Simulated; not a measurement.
Computed with an electronic-structure code on PBE0-D4/def2-TZVP structures; ΔE is electronic, products minus reactants. CBS: MP2 limit from def2 TZ/QZ plus the TZ coupled-cluster correction, frozen cores. This one scheme is used for every species. DFT in def2-TZVPP. B3LYP here is the variant with VWN-RPA as its local correlation; programs differ in this. def2 core potentials past Kr. For Sb outer-core shells are correlated without core-valence functions, which leaves a few kJ/mol of doubt a bond. One conformer a species, not always the lowest.

Reaction (cleavage of the Sb–Si bond): `SC[SiH2][SbH2]` + `C#CO` → `C#C[O][SbH2]` + `[SiH3]CS`

`SC[SiH2][SbH2]`:

Cartesian coordinates in Å:
```
S 2.610 0.490 0.322
C 1.066 -0.303 -0.203
Si -0.431 0.502 0.598
Sb -2.673 -0.516 -0.164
H 2.265 1.750 0.012
H 0.987 -0.323 -1.292
H 1.139 -1.340 0.136
H -0.328 0.382 2.076
H -0.438 1.949 0.244
H -2.147 -0.498 -1.790
H -2.051 -2.093 0.063
```

`C#CO`:

Cartesian coordinates in Å:
```
C 0.161 0.175 1.087
C 0.125 -0.093 -0.080
O 0.154 -0.421 -1.339
H 0.186 0.416 2.122
H -0.626 -0.077 -1.790
```

`C#C[O][SbH2]`:

```xyz
7

C    -1.641   -0.841    0.186
C    -0.590   -0.730   -0.388
O     0.526   -0.627   -1.012
Sb    1.872    0.758   -0.426
H    -2.574   -0.955    0.679
H     0.705    2.003   -0.278
H     1.702    0.392    1.238
```

`[SiH3]CS`:

Z-matrix (Å, degrees):
```
Si
C 1 1.878
H 1 1.489 2 110.7
H 1 1.484 2 109.8 3 121.0
H 1 1.488 2 108.8 3 -119.4
S 2 1.813 1 111.4 3 177.0
H 2 1.092 1 112.3 3 52.0
H 2 1.093 1 109.3 3 -67.0
H 6 1.343 2 97.3 1 -50.2
```

| species | B3LYP energy (Eh) |
| --- | --- |
| `SC[SiH2][SbH2]` | -970.41469 |
| `C#CO` | -152.61115 |
| `C#C[O][SbH2]` | -393.54756 |
| `[SiH3]CS` | -729.47452 |

Question: Work out ΔE.

Answer: ΔE = (-393.54756) + (-729.47452) − (-970.41469) − (-152.61115) = 0.00376 Eh = +2.4 kcal/mol. CCSD(T)/CBS gives +5.3 kcal/mol.

Largest T1 diagnostic among the species: 0.015.

From PBE to PBE0 (25 % exact exchange), in def2-TZVPP and without D4, ΔE moves by +1.2 kcal/mol. In def2-TZVPP, CCSD(T) changes the Hartree–Fock value by +3.5 kcal/mol (the triples alone add +0.1 kcal/mol) and MP2 changes it by +4.0 kcal/mol.

Wall-clock times of runs on species here (5 to 11 atoms): PBE0-D4/def2-TZVPP single point (4 runs), 0.45 to 4.1 s each; PBE0-D4/def2-TZVP relaxation (4 runs), 3.5 to 36 s each; CCSD(T)/def2-TZVPP single point (4 runs), 2.7 s to 4.2 min each; PBE0-D4/def2-TZVP vibrational analysis (3 runs), 10 to 99 s each. They ran on 2 to 4 threads of various AMD EPYC and Arm Neoverse processors. The hosts were shared, so the times are rough. The program was a development build.
